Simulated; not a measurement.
Q: The mean radii <r> (bohr) of the occupied orbitals of an atom or ion are listed with their occupations. All-electron calculation, scalar-relativistic Kohn-Sham, PBE, spin-polarised, spherical densities, finite nucleus; Fermi nuclear charge, rms radius of each element as measured or else 0.836 A^(1/3) + 0.57 fm. Program: a radial shooting solver on a logarithmic mesh with Libxc functionals.

| orbital | occ. | <r> |
|---|---|---|
| 1s up | 1 | 0.01388 |
| 1s down | 1 | 0.01388 |
| 2s up | 1 | 0.05826 |
| 2s down | 1 | 0.05826 |
| 2p up | 3 | 0.05411 |
| 2p down | 3 | 0.05411 |
| 3s up | 1 | 0.1502 |
| 3s down | 1 | 0.1502 |
| 3p up | 3 | 0.1541 |
| 3p down | 3 | 0.1541 |
| 3d up | 5 | 0.1400 |
| 3d down | 5 | 0.1400 |
| 4s up | 1 | 0.3244 |
| 4s down | 1 | 0.3243 |
| 4p up | 3 | 0.3480 |
| 4p down | 3 | 0.3478 |
| 4d up | 5 | 0.3596 |
| 4d down | 5 | 0.3593 |
| 4f up | 7 | 0.3526 |
| 4f down | 7 | 0.3520 |
| 5s up | 1 | 0.6407 |
| 5s down | 1 | 0.6400 |
| 5p up | 3 | 0.6968 |
| 5p down | 1 | 0.6969 |

Name the element and its charge. Open shells, if any, are filled with parallel spins first.

A: Z = 91, protactinium, charge +25: Pa25+ in [Kr] 4d10 4f14 5s2 5p4. The 1s radius gives Z: for a bare nucleus <r> = (2 gamma + 1)/(2Z) with gamma = sqrt(1 - (Z/c)^2), 0.01371 bohr for Z = 91, and screening makes it slightly larger (0.01388 here). The occupations add up to 66, and the charge is Z minus that.

Timing: the calculation behind this took 0.27 s (wall time) on one thread (processor not recorded).
